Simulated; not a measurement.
Q: Valence configurations of the americium ion Am2+ (all share [Rn]). Calculated with a radial shooting solver on a logarithmic mesh with Libxc functionals: Dirac Kohn-Sham, PBE, spin-unpolarised, spherical densities, finite nucleus; open shells are shared between the two j in proportion to 2j + 1; Fermi nuclear charge, rms radius 5.9048 fm. Order these by energy: 5f7; 5f4 6d2 7s1; 5f3 7s1 7p3; 5f5 7p2; 5f4 7p3; 5f6 7s1; 5f5 6d2; 5f3.5 7s0.5 7p3; 5f4 6d1 7p2; 5f5 7s2.

A: From the lowest, in eV above it: 5f7 0.000; 5f6 7s1 2.823; 5f5 7s2 9.466; 5f5 6d2 10.083; 5f4 6d2 7s1 19.103; 5f5 7p2 21.192; 5f4 6d1 7p2 31.964; 5f4 7p3 39.885; 5f3.5 7s0.5 7p3 48.011; 5f3 7s1 7p3 57.367. NIST lists [Rn] 5f7 as the ground configuration; this level of theory agrees among the configurations tried. The energies are those of spherical spin-averaged densities, not of single terms.

Timing: 10 timed runs behind this took 0.26 to 0.29 s of wall time each (median 0.27 s), on one thread (processor not recorded).
